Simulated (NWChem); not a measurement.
```
        SMILES         formula       geometry optimised at
-  -----------  --------------  --------------------------
A  [Si]=[SiH2]  Si2H2, singlet         PBE-D3(BJ)/def2-SVP
B  [F][Pb][Cl]  PbClF, singlet               PBE0/def2-SVP
C      F[Si]Br  SiBrF, singlet  B3LYP/6-31G* (spherical d)
D     [Si](I)F   SiIF, singlet               PBE0/def2-SVP
```

Rank by vertical ionisation energy (ΔSCF), lowest first, as NWChem gives it at PBE/def2-SVPD; def2 core potentials past Kr.

A (7.93 eV), D (9.58 eV), C (10.08 eV), B (10.55 eV)
